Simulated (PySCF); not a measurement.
Bonds: Zn1-C2, Zn1-C6, Zn1-N10, Zn1-N23, N10-C11, N10-C12, N10-C13, N23-C24, N23-C25, N23-C26. C2 carries H3, H4, H5; C6 carries H7, H8, H9; C11 carries H14, H15, H16; C12 carries H17, H18, H19; C13 carries H20, H21, H22; C24 carries H27, H28, H29; C25 carries H30, H31, H32; C26 carries H33, H34, H35.

- geometry: PBE0-D3(BJ)/def2-SVP
- NMR shieldings at B3LYP/pcSseg-1 (pcSseg-2 on Zn)/GIAO
- run in PySCF 2.14
- non-relativistic, equivalent nuclei averaged, no solvent, one computed conformer

δ = σ(ref) − σ, references computed at the same level: $^{13}$C, $^{1}$H vs TMS; NH3 for $^{15}$N.

```json
{"atoms": "H14/H15/H16/H17/H18/H19/H20/H21/H22/H27/H28/H29/H30/H31/H32/H33/H34/H35", "nucleus": "$^{1}$H", "count": "18", "δ (ppm)": "2.14"}
{"atoms": "H3/H4/H5/H7/H8/H9", "nucleus": "$^{1}$H", "count": "6", "δ (ppm)": "?"}
{"atoms": "C11/C12/C13/C24/C25/C26", "nucleus": "$^{13}$C", "count": "6", "δ (ppm)": "47.9"}
{"atoms": "N10/N23", "nucleus": "$^{15}$N", "count": "2", "δ (ppm)": "?"}
{"atoms": "C2/C6", "nucleus": "$^{13}$C", "count": "2", "δ (ppm)": "-18.6"}
```

Estimate the values marked ?.

Results:


- H3/H4/H5/H7/H8/H9: -1.03 ppm, hydrogen on a carbon bonded to Zn
- N10/N23: 46.2 ppm, nitrogen bonded to 3 C, Zn

Shifts are as computed, not scaled to solution data. Of 1313 compounds with measured shifts, 239 miss one by over three times the rms of a fit or turn the order of signals round; such compounds aren't used in these exercises. Experimental scales use liquid or dissolved standards, which lie at an offset from isolated NH3 (liquid NH3: subtract about 20 ppm).

The B3LYP/pcSseg-1 Zn:pcSseg-2 NMR shielding run behind this (35 atoms in its input) took 2.2 min (wall time) on 2 threads of Intel Xeon Platinum 8259CL, with a peak memory of 3.3 GiB. The host was shared, so the time is rough.
